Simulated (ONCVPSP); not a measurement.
LDA (Perdew-Zunger) ONCV dataset for Cr (Z = 24), scalar-relativistic all-electron reference.

* Element: chromium
* Generator: ONCVPSP 4.0.1
* Type: optimised norm-conserving Vanderbilt (ONCV)
* Functional: LDA (Perdew-Zunger)
* Relativity: scalar-relativistic
* Frozen core: [Ar]
* Valence charge: 6
* Reference configuration: 3d5 (charge +1)
* Partial waves: s scattering state at 0.14 Ha: rc 1.25 bohr, ncon 4, nbas 8, qcut 6.4 1/bohr, 2 projectors, debl 1.1 Ha; p scattering state at 0.37 Ha: rc 1.35 bohr, ncon 4, nbas 7, qcut 7.3 1/bohr, 2 projectors, debl 1.8 Ha; 3d: rc 1.30 bohr, ncon 4, nbas 8, qcut 13.6 1/bohr, 2 projectors, debl 1.2 Ha
* Local potential: polynomial inside 1.15 bohr (lpopt 4, dvloc0 0 Ha)
* Core correction: Teter function fitted to the true core (icmod 2), fcfact 0.35

Q: Does this generation succeed?

A: No. ONCVPSP 4.0.1 stopped with "ERROR pspot: first pseudo wave function has node, program will stop": the optimised pseudo-wave of the first projector has a node, so the radial equation cannot be inverted for a potential. It happened in the s channel.

Run time: the ONCVPSP run behind this lasted 0.38 s of wall time on one thread (processor not recorded).
